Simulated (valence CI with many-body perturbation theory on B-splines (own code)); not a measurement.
Results of a calculation; reference values are marked as such.
A CI+MBPT run for Ra VII

The program does CI of the valence electrons with many-body perturbation theory for a frozen closed Dirac-Fock core.

Command, and the settings that its task file holds:

```sh
python run_cv.py task.json out
```

```
atom Ra  Z=88  mass_number=226  rms_radius_fm=5.7211
core [Xe] 4f14 5d10
valence 6s2 7p2
avg = 1
basis = S
breit = 1
cap = 10000
capref = 1200
cscale = 1
de = 0.0
dress = 0
eps = 2e-08
extrap = 1
h = 0.27
hh = 1
l2 = 3
lcore = 6
maxit = 60
n2 = 5
natural = 1
nlev = 20
nno = [3, 3, 3, 2, 1]
nroot = 26
nsp = [3, 3, 2, 1, 0]
pt2 = 1
qed = 1
rpa = 1
s1 = 1
s2 = 1
s3 = 1
screen = 1
tol = 2e-05
whole = 1
```

Task: What became of the run, and why?

Result: It gave no result: the start configuration must fill the lowest shells above the core. The program said: "7p is not the lowest shell of its kind above the core".

Run time: the calculation behind this lasted 0.7 s of wall time on one thread of Arm Neoverse V2. The host was shared with other jobs, which can slow a run.
